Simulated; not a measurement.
Values are calculated unless marked as measured or tabulated.
Db LXVI, 40 electrons, occupied as [Kr] 4d4. Level of theory: scalar-relativistic Kohn-Sham, BLYP, spin-polarised, spherical densities, finite nucleus; open shells are filled with parallel spins first (spin-orbit coupling, left out, can overturn this in heavy ions); Fermi nuclear charge, rms radius 5.96 fm (estimated from 0.836 A^(1/3) + 0.57 fm) (a radial shooting solver on a logarithmic mesh with Libxc functionals).

Unscreened Slater integrals over Kohn-Sham orbitals (hartree). They are taken over the spin-up orbitals.

F0(4d,4d): 3.5104
F2(4d,4d): 1.7775
F4(4d,4d): 1.2133
F0(4d,4p): 3.4936
F2(4d,4p): 1.7739
G1(4d,4p): 2.1963
G3(4d,4p): 1.4110
F0(4d,4s): 3.6129
G2(4d,4s): 1.7865
F0(4d,3d): 4.4724
F2(4d,3d): 1.3760
F4(4d,3d): 0.70191
G0(4d,3d): 0.43097
G2(4d,3d): 0.56196
G4(4d,3d): 0.44645
F0(4p,4p): 3.4892
F2(4p,4p): 1.8005
F0(4p,4s): 3.6039
G1(4p,4s): 2.3661
F0(4p,3d): 4.4046
F2(4p,3d): 1.3040
G1(4p,3d): 0.41972
G3(4p,3d): 0.42908
F0(4s,4s): 3.7384
F0(4s,3d): 4.6377
G2(4s,3d): 0.48126
F0(3d,3d): 7.8646
F2(3d,3d): 4.0336
F4(3d,3d): 2.6017

Derived for the open shells (J is the average intra-shell exchange parameter used in DFT+U). 4d: Racah B = F2/49 - 5 F4/441 = 0.02252 hartree, C = 35 F4/441 = 0.09629 hartree, C/B = 4.28, F4/F2 = 0.683, J = (F2 + F4)/14 = 0.2136 hartree.

Time and hardware: the calculation behind this took 0.21 s on one thread (processor not recorded).
